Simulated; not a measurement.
Species: (C2H5GeO1.5)8 cube (charge 0, multiplicity 1).

Computed with PBE-D3(BJ)/def2-SVP. No frequencies were computed at this level.

Input:
```yaml
crystal:
  periodic: [false, false, false]
  atoms:
    - { symbol: Ge, position_ang: [2.397372, -0.228866, 1.774197] }
    - { symbol: Ge, position_ang: [0.068658, 2.155193, 1.777102] }
    - { symbol: Ge, position_ang: [-2.311048, -0.18681, 1.740348] }
    - { symbol: Ge, position_ang: [0.02257, -2.568589, 1.727466] }
    - { symbol: Ge, position_ang: [2.426179, -0.198289, -1.563365] }
    - { symbol: Ge, position_ang: [0.088032, 2.185026, -1.551949] }
    - { symbol: Ge, position_ang: [-2.28771, -0.150926, -1.588548] }
    - { symbol: Ge, position_ang: [0.056503, -2.531262, -1.60904] }
    - { symbol: O, position_ang: [1.489653, 1.216182, 2.1336] }
    - { symbol: O, position_ang: [1.45282, -1.650129, 2.115438] }
    - { symbol: O, position_ang: [2.906952, -0.218562, 0.109481] }
    - { symbol: O, position_ang: [-1.370257, 1.231567, 2.104103] }
    - { symbol: O, position_ang: [0.083942, 2.684155, 0.115828] }
    - { symbol: O, position_ang: [-1.404483, -1.632612, 2.083927] }
    - { symbol: O, position_ang: [-2.813429, -0.164558, 0.07093] }
    - { symbol: O, position_ang: [0.039704, -3.050315, 0.055404] }
    - { symbol: O, position_ang: [1.504673, 1.237405, -1.905653] }
    - { symbol: O, position_ang: [1.504782, -1.625625, -1.95677] }
    - { symbol: O, position_ang: [-1.352385, 1.279614, -1.92185] }
    - { symbol: O, position_ang: [-1.356812, -1.576424, -1.952916] }
    - { symbol: C, position_ang: [4.01489, -0.25911, 2.937163] }
    - { symbol: C, position_ang: [4.917498, 0.947862, 2.729631] }
    - { symbol: H, position_ang: [4.555132, -1.181457, 2.723758] }
    - { symbol: H, position_ang: [3.672292, -0.30505, 3.970942] }
    - { symbol: H, position_ang: [5.782172, 0.887946, 3.388959] }
    - { symbol: H, position_ang: [5.26212, 0.987495, 1.699263] }
    - { symbol: H, position_ang: [4.373686, 1.864981, 2.942454] }
    - { symbol: C, position_ang: [0.071702, 3.765635, 2.950064] }
    - { symbol: C, position_ang: [-1.142735, 4.656765, 2.73667] }
    - { symbol: H, position_ang: [0.989348, 4.317073, 2.745098] }
    - { symbol: H, position_ang: [0.11464, 3.419167, 3.982659] }
    - { symbol: H, position_ang: [-1.092542, 5.523789, 3.393715] }
    - { symbol: H, position_ang: [-1.182768, 4.99724, 1.70487] }
    - { symbol: H, position_ang: [-2.055637, 4.105938, 2.949176] }
    - { symbol: C, position_ang: [-3.93787, -0.182404, 2.890642] }
    - { symbol: C, position_ang: [-4.830814, 1.025923, 2.651607] }
    - { symbol: H, position_ang: [-3.60551, -0.211931, 3.928409] }
    - { symbol: H, position_ang: [-4.48243, -1.104777, 2.688833] }
    - { symbol: H, position_ang: [-5.705427, 0.980363, 3.298875] }
    - { symbol: H, position_ang: [-4.286276, 1.943733, 2.8593] }
    - { symbol: H, position_ang: [-5.158984, 1.05187, 1.615411] }
    - { symbol: C, position_ang: [-0.001396, -4.211616, 2.853854] }
    - { symbol: C, position_ang: [0.012006, -3.90703, 4.344284] }
    - { symbol: H, position_ang: [0.86702, -4.809989, 2.578369] }
    - { symbol: H, position_ang: [-0.894361, -4.777563, 2.588223] }
    - { symbol: H, position_ang: [-0.001616, -4.833339, 4.916764] }
    - { symbol: H, position_ang: [0.90478, -3.343811, 4.604769] }
    - { symbol: H, position_ang: [-0.857175, -3.312215, 4.614281] }
    - { symbol: C, position_ang: [4.063653, -0.18131, -2.698306] }
    - { symbol: C, position_ang: [4.929359, 1.049506, -2.473522] }
    - { symbol: H, position_ang: [3.740763, -0.236517, -3.737965] }
    - { symbol: H, position_ang: [4.62498, -1.088784, -2.476172] }
    - { symbol: H, position_ang: [5.806632, 1.014426, -3.117852] }
    - { symbol: H, position_ang: [4.365147, 1.952541, -2.693655] }
    - { symbol: H, position_ang: [5.255018, 1.096609, -1.4373] }
    - { symbol: C, position_ang: [0.125571, 3.818744, -2.692291] }
    - { symbol: C, position_ang: [0.240408, 3.50396, -4.176403] }
    - { symbol: H, position_ang: [0.969399, 4.426077, -2.364641] }
    - { symbol: H, position_ang: [-0.786634, 4.380598, -2.491148] }
    - { symbol: H, position_ang: [0.265394, 4.426111, -4.755224] }
    - { symbol: H, position_ang: [1.148449, 2.938957, -4.372308] }
    - { symbol: H, position_ang: [-0.607897, 2.906809, -4.501679] }
    - { symbol: C, position_ang: [-3.904319, -0.142729, -2.753402] }
    - { symbol: C, position_ang: [-3.566899, -0.124089, -4.236827] }
    - { symbol: H, position_ang: [-4.497797, 0.731662, -2.486237] }
    - { symbol: H, position_ang: [-4.488268, -1.029358, -2.505948] }
    - { symbol: H, position_ang: [-4.480041, -0.13632, -4.830134] }
    - { symbol: H, position_ang: [-2.999114, 0.77, -4.482137] }
    - { symbol: H, position_ang: [-2.965004, -0.99135, -4.497126] }
    - { symbol: C, position_ang: [0.03025, -4.144506, -2.777622] }
    - { symbol: C, position_ang: [-1.204908, -5.007523, -2.567554] }
    - { symbol: H, position_ang: [0.934861, -4.714909, -2.567482] }
    - { symbol: H, position_ang: [0.085922, -3.801275, -3.810757] }
    - { symbol: H, position_ang: [-1.175605, -5.872228, -3.228931] }
    - { symbol: H, position_ang: [-1.251676, -5.352264, -1.537456] }
    - { symbol: H, position_ang: [-2.104999, -4.434102, -2.775703] }
basis:
  gaussian: { orbitals: def2-svp }
hamiltonian:
  xc: pbe
  dispersion: d3bj
relax:
  max_steps: 150
  f_tol: 0.02
scf:
  lower_state_search: "off"
```

Output:

```
Functional definition: PBE
these checks for a lower state are left out or cut short: stability, starts, cluster_reference, orbital_swaps, neighbouring_geometries, increment
9372 factors; their error is unknown
mean field evaluation 1: about -493644.8324 eV, gradient 2.5e2 eV
mean field evaluation 2: about -493390.5655 eV, gradient 4.3e2 eV
mean field evaluation 4: about -493767.4919 eV, gradient 2.8e1 eV
mean field evaluation 8: about -493769.2562 eV, gradient 9.8e-1 eV
mean field evaluation 16: about -493768.7380 eV, gradient 1.2e-2 eV
mean field -493768.73803029 eV, -18145.6664341417 hartree, gradient 6.4e-6 eV, S^2 0.000000; 0 other end points of the search recorded, 0 dependent functions left out
reference -493768.73813664 eV, -18145.6664380500 hartree; 244, 244 occupied and 604, 604 virtual orbitals, 9372 factors
relax step   1: F+E_penalty+E_count = -493771.58629938 eV  Δ(F+E_penalty+E_count) = +0.000e0 eV  max|allowed force component| = 1.528e0 eV/Å  Δτ_max = 0.0000 Å  (25 SCF iters, accepted)
these checks for a lower state are left out or cut short: stability, starts, cluster_reference, orbital_swaps, neighbouring_geometries, increment
9372 factors; their error is unknown
mean field evaluation 32: about -493769.5829 eV, gradient 5.9e-1 eV
mean field -493769.58379386 eV, -18145.6975153797 hartree, gradient 2.9e-6 eV, S^2 0.000000; 0 other end points of the search recorded, 0 dependent functions left out
reference -493769.58390018 eV, -18145.6975192869 hartree; 244, 244 occupied and 604, 604 virtual orbitals, 9372 factors
relax step   2: F+E_penalty+E_count = -493772.41145035 eV  Δ(F+E_penalty+E_count) = -8.252e-1 eV  max|allowed force component| = 4.525e-1 eV/Å  Δτ_max = 0.0559 Å  (21 SCF iters, accepted)
these checks for a lower state are left out or cut short: stability, starts, cluster_reference, orbital_swaps, neighbouring_geometries, increment
9372 factors; their error is unknown
mean field -493769.74192786 eV, -18145.7033266969 hartree, gradient 2.4e-6 eV, S^2 0.000000; 0 other end points of the search recorded, 0 dependent functions left out
reference -493769.74203451 eV, -18145.7033306162 hartree; 244, 244 occupied and 604, 604 virtual orbitals, 9372 factors
relax step   3: F+E_penalty+E_count = -493772.55149789 eV  Δ(F+E_penalty+E_count) = -1.400e-1 eV  max|allowed force component| = 9.676e-2 eV/Å  Δτ_max = 0.0388 Å  (22 SCF iters, accepted)
these checks for a lower state are left out or cut short: stability, starts, cluster_reference, orbital_swaps, neighbouring_geometries, increment
9372 factors; their error is unknown
mean field -493769.74888128 eV, -18145.7035822305 hartree, gradient 2.6e-6 eV, S^2 0.000000; 0 other end points of the search recorded, 0 dependent functions left out
reference -493769.74898787 eV, -18145.7035861474 hartree; 244, 244 occupied and 604, 604 virtual orbitals, 9372 factors
relax step   4: F+E_penalty+E_count = -493772.55871675 eV  Δ(F+E_penalty+E_count) = -7.219e-3 eV  max|allowed force component| = 4.148e-2 eV/Å  Δτ_max = 0.0149 Å  (23 SCF iters, accepted)
these checks for a lower state are left out or cut short: stability, starts, cluster_reference, orbital_swaps, neighbouring_geometries, increment
9372 factors; their error is unknown
mean field -493769.74842925 eV, -18145.7035656187 hartree, gradient 2.6e-6 eV, S^2 0.000000; 0 other end points of the search recorded, 0 dependent functions left out
reference -493769.74853577 eV, -18145.7035695332 hartree; 244, 244 occupied and 604, 604 virtual orbitals, 9372 factors
relax step   5: F+E_penalty+E_count = -493772.55982602 eV  Δ(F+E_penalty+E_count) = -1.109e-3 eV  max|allowed force component| = 1.138e-2 eV/Å  Δτ_max = 0.0135 Å  (23 SCF iters, accepted)
Total energy: -493772.55993254 eV, -18145.8068864588 hartree
Atom 0 at     2.450789    -0.263141     1.804197 Å, force    -0.000823    -0.003138    -0.001707 eV/Å
Atom 1 at     0.086691     2.169711     1.833601 Å, force    -0.002050    -0.002946     0.001586 eV/Å
Atom 2 at    -2.344160    -0.214270     1.784825 Å, force     0.004042     0.002117     0.003339 eV/Å
Atom 3 at     0.028073    -2.641223     1.741553 Å, force     0.001010    -0.000570    -0.004980 eV/Å
Atom 4 at     2.468403    -0.204444    -1.597530 Å, force     0.000416     0.002157     0.001728 eV/Å
Atom 5 at     0.089698     2.230411    -1.555388 Å, force     0.000120    -0.001085     0.000657 eV/Å
Atom 6 at    -2.335289    -0.147072    -1.604007 Å, force     0.001094    -0.000639     0.000486 eV/Å
Atom 7 at     0.054607    -2.572774    -1.655912 Å, force    -0.001841     0.000889     0.001067 eV/Å
Atom 8 at     1.544046     1.219571     2.198109 Å, force     0.004522    -0.004671    -0.004121 eV/Å
Atom 9 at     1.494776    -1.719342     2.158980 Å, force    -0.010124     0.003861     0.000379 eV/Å
Atom 10 at     2.983119    -0.241892     0.105949 Å, force    -0.011379    -0.005054    -0.001531 eV/Å
Atom 11 at    -1.389465     1.235942     2.175970 Å, force     0.008016    -0.006964    -0.010720 eV/Å
Atom 12 at     0.095426     2.744077     0.146587 Å, force     0.002990    -0.003247     0.005978 eV/Å
Atom 13 at    -1.434295    -1.701445     2.132270 Å, force     0.003333    -0.002515    -0.005344 eV/Å
Atom 14 at    -2.883682    -0.176515     0.086867 Å, force     0.002314    -0.004480     0.004576 eV/Å
Atom 15 at     0.042270    -3.136601     0.034710 Å, force     0.004695     0.009053    -0.007659 eV/Å
Atom 16 at     1.540432     1.274012    -1.944912 Å, force    -0.008697    -0.002416     0.003969 eV/Å
Atom 17 at     1.538558    -1.661725    -2.019751 Å, force     0.001757     0.001206     0.002881 eV/Å
Atom 18 at    -1.390139     1.321824    -1.947759 Å, force     0.003955    -0.002746     0.009316 eV/Å
Atom 19 at    -1.398458    -1.607129    -2.006860 Å, force     0.000677     0.008169     0.006883 eV/Å
Atom 20 at     4.047045    -0.271016     2.918684 Å, force     0.001963     0.000328     0.001191 eV/Å
Atom 21 at     4.923437     0.961969     2.684479 Å, force     0.002267     0.000928     0.001273 eV/Å
Atom 22 at     4.586110    -1.214309     2.694997 Å, force    -0.002243     0.002259    -0.002338 eV/Å
Atom 23 at     3.696267    -0.337745     3.969003 Å, force     0.001703     0.001521    -0.001819 eV/Å
Atom 24 at     5.823847     0.947331     3.332556 Å, force     0.002136     0.002627    -0.001070 eV/Å
Atom 25 at     5.266069     1.016907     1.631236 Å, force    -0.001216    -0.001111     0.001256 eV/Å
Atom 26 at     4.365703     1.895569     2.899573 Å, force     0.000859    -0.001422    -0.000440 eV/Å
Atom 27 at     0.059329     3.747098     2.974441 Å, force    -0.002333     0.001015     0.001028 eV/Å
Atom 28 at    -1.172401     4.620893     2.724171 Å, force     0.000125     0.003275     0.001981 eV/Å
Atom 29 at     1.003772     4.294449     2.776691 Å, force    -0.002896    -0.000555    -0.000294 eV/Å
Atom 30 at     0.106811     3.383480     4.021317 Å, force    -0.001652    -0.001726    -0.003183 eV/Å
Atom 31 at    -1.169911     5.519437     3.374986 Å, force    -0.003511     0.001975    -0.000620 eV/Å
Atom 32 at    -1.211307     4.964972     1.671045 Å, force     0.000244    -0.000642     0.001577 eV/Å
Atom 33 at    -2.108817     4.061455     2.923797 Å, force     0.002109    -0.000166    -0.000167 eV/Å
Atom 34 at    -3.941032    -0.178222     2.897941 Å, force    -0.001875     0.000883     0.000891 eV/Å
Atom 35 at    -4.803742     1.058451     2.634097 Å, force    -0.002006     0.000948     0.001720 eV/Å
Atom 36 at    -3.594538    -0.227330     3.950619 Å, force     0.000844     0.000766    -0.003058 eV/Å
Atom 37 at    -4.490034    -1.119797     2.691709 Å, force    -0.000081     0.002916    -0.001121 eV/Å
Atom 38 at    -5.713162     1.060287     3.269631 Å, force    -0.001859     0.003092    -0.000694 eV/Å
Atom 39 at    -4.243007     1.991816     2.844332 Å, force     0.000252    -0.002217    -0.000088 eV/Å
Atom 40 at    -5.129387     1.100232     1.575272 Å, force     0.000774    -0.000131     0.001461 eV/Å
Atom 41 at     0.006871    -4.233337     2.861445 Å, force     0.001048    -0.000832     0.002070 eV/Å
Atom 42 at     0.013890    -3.889268     4.352968 Å, force    -0.000409    -0.003305     0.002439 eV/Å
Atom 43 at     0.889741    -4.837893     2.569022 Å, force    -0.000521     0.003210     0.000522 eV/Å
Atom 44 at    -0.894425    -4.811527     2.571649 Å, force     0.001208     0.002905     0.000483 eV/Å
Atom 45 at     0.002211    -4.804904     4.979400 Å, force    -0.000040     0.000826     0.003803 eV/Å
Atom 46 at     0.915621    -3.304052     4.623893 Å, force    -0.001377    -0.001074    -0.000910 eV/Å
Atom 47 at    -0.870654    -3.279681     4.626959 Å, force     0.001063    -0.001282    -0.000908 eV/Å
Atom 48 at     4.076681    -0.150492    -2.693352 Å, force     0.002863    -0.001766    -0.002769 eV/Å
Atom 49 at     4.922932     1.096123    -2.423430 Å, force     0.000590     0.001753     0.002384 eV/Å
Atom 50 at     3.740095    -0.203812    -3.749049 Å, force     0.000364     0.001973     0.002309 eV/Å
Atom 51 at     4.633990    -1.086054    -2.482219 Å, force     0.000523     0.002667    -0.000687 eV/Å
Atom 52 at     5.830742     1.114877    -3.061023 Å, force     0.000818     0.001966     0.000824 eV/Å
Atom 53 at     4.347499     2.022040    -2.624952 Å, force    -0.000098    -0.002041     0.000879 eV/Å
Atom 54 at     5.252770     1.136365    -1.365420 Å, force    -0.000880    -0.000611    -0.001130 eV/Å
Atom 55 at     0.123321     3.811483    -2.691323 Å, force     0.001019     0.000541    -0.001896 eV/Å
Atom 56 at     0.214596     3.454799    -4.177207 Å, force    -0.002410     0.002531    -0.002024 eV/Å
Atom 57 at     0.987048     4.421816    -2.356490 Å, force    -0.000429    -0.003139    -0.002060 eV/Å
Atom 58 at    -0.793959     4.389871    -2.457624 Å, force     0.001983    -0.002458     0.000118 eV/Å
Atom 59 at     0.244848     4.365107    -4.810756 Å, force    -0.000124    -0.001149    -0.003800 eV/Å
Atom 60 at     1.126232     2.861257    -4.390526 Å, force    -0.001947     0.000814     0.000483 eV/Å
Atom 61 at    -0.656474     2.848655    -4.499308 Å, force     0.000832     0.001191     0.001890 eV/Å
Atom 62 at    -3.895573    -0.124371    -2.768347 Å, force    -0.000710    -0.000173    -0.002453 eV/Å
Atom 63 at    -3.512935    -0.107616    -4.250363 Å, force    -0.001550    -0.000004    -0.002237 eV/Å
Atom 64 at    -4.492569     0.765670    -2.482024 Å, force     0.003548    -0.000706    -0.000409 eV/Å
Atom 65 at    -4.497380    -1.018195    -2.504561 Å, force     0.001747     0.001402    -0.002180 eV/Å
Atom 66 at    -4.411949    -0.103178    -4.900540 Å, force     0.001391     0.000258    -0.003549 eV/Å
Atom 67 at    -2.911230     0.789939    -4.499395 Å, force    -0.000503    -0.001096     0.001548 eV/Å
Atom 68 at    -2.905997    -0.996285    -4.516772 Å, force    -0.000625     0.001188     0.000470 eV/Å
Atom 69 at    -0.004023    -4.151231    -2.793630 Å, force     0.000713    -0.003558    -0.001150 eV/Å
Atom 70 at    -1.254826    -4.998063    -2.546424 Å, force    -0.001374    -0.001355     0.000851 eV/Å
Atom 71 at     0.928704    -4.717472    -2.593945 Å, force    -0.003085    -0.001495    -0.000728 eV/Å
Atom 72 at     0.053450    -3.788576    -3.840427 Å, force    -0.001199     0.001856     0.003467 eV/Å
Atom 73 at    -1.272875    -5.893886    -3.200764 Å, force    -0.002427    -0.001086     0.000650 eV/Å
Atom 74 at    -1.300889    -5.345508    -1.494664 Å, force    -0.000118     0.000164    -0.001190 eV/Å
Atom 75 at    -2.177827    -4.416104    -2.742883 Å, force     0.002489     0.000343     0.000618 eV/Å
Dipole moment:    -0.001996     0.012535    -0.003907 e Å
Checks for a lower state left out: stability, starts, cluster_reference, orbital_swaps, neighbouring_geometries, increment
```

Cost: about 12 core-minutes (a rough figure).
